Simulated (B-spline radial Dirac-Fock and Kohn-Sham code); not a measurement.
Energy-loss ionisation edge M1 (3s) of Es

System: atomic einsteinium in the configuration 1s2 2s2 2p6 3s2 3p6 3d10 4s2 4p6 4d10 4f14 5s2 5p6 5d10 5f11 6s2 6p6 7s2. Level of theory: the first Born approximation with generalised oscillator strengths from a Dirac-Hartree-Slater potential (longitudinal and transverse terms; continuum final states only, so no white lines or fine structure); a radial atomic solver. The edge is taken at 6953.4 eV (orbital energy of the model).

Input of the calculation (task.json; shells as n, l, electrons):

```json
{"items": [{
  "Z": 99,
  "q": 0,
  "cfg": [[1, 0, 2], [2, 0, 2], [2, 1, 6], [3, 0, 2], [3, 1, 6], [3, 2, 10], [4, 0, 2], [4, 1, 6], [4, 2, 10], [4, 3, 14], [5, 0, 2], [5, 1, 6], [5, 2, 10], [5, 3, 11], [6, 0, 2], [6, 1, 6], [7, 0, 2]],
  "A": 252,
  "rrms": 5.8505,
  "do": "eels",
  "beams": [[60, 10], [60, 50], [80, 5], [100, 50], [120, 5], [120, 10], [120, 20], [120, 50], [200, 10], [200, 20], [300, 10], [300, 20], [300, 50], [300, 100]]
}]}
```

Run with: `python xray2_run.py task.json out`

Generalised oscillator strength df/dE of the whole subshell in 10⁻³ per eV, against momentum transfer:

```tsv
q (1/a₀)	1 eV above	6 eV above	10 eV above	125 eV above
0.0400	0.0803	0.0804	0.0797	0.0779
0.0527	0.0803	0.0804	0.0797	0.0779
0.0695	0.0803	0.0804	0.0797	0.0779
0.0916	0.0803	0.0804	0.0797	0.0779
0.121	0.0803	0.0804	0.0797	0.0779
0.159	0.0803	0.0804	0.0797	0.0779
0.210	0.0804	0.0804	0.0797	0.0779
0.277	0.0804	0.0804	0.0797	0.0779
0.365	0.0805	0.0805	0.0797	0.0779
0.481	0.0806	0.0805	0.0798	0.0779
0.634	0.0808	0.0806	0.0798	0.0779
0.836	0.0812	0.0808	0.0800	0.0779
1.10	0.0818	0.0811	0.0802	0.0781
1.45	0.0828	0.0817	0.0808	0.0785
1.91	0.0845	0.0827	0.0817	0.0793
2.52	0.0875	0.0844	0.0832	0.0807
3.33	0.0923	0.0872	0.0857	0.0831
4.39	0.0999	0.0917	0.0898	0.0872
5.78	0.111	0.0982	0.0961	0.0942
7.62	0.123	0.106	0.105	0.106
10.0	0.131	0.113	0.114	0.124
13.2	0.118	0.110	0.118	0.145
17.5	0.0800	0.0903	0.106	0.154
23.0	0.0411	0.0578	0.0736	0.120
30.3	0.0212	0.0259	0.0321	0.0519
40.0	0.00531	0.00493	0.00558	0.00818
```

As q goes to zero the values tend to the optical oscillator strength. At 125 eV above the edge the largest value on this grid is at q = 17.5 per a₀; a free electron at rest would take up the loss of 7078 eV at q = 22.8 per a₀, where the Bethe ridge forms once the loss is well above the edge energy.
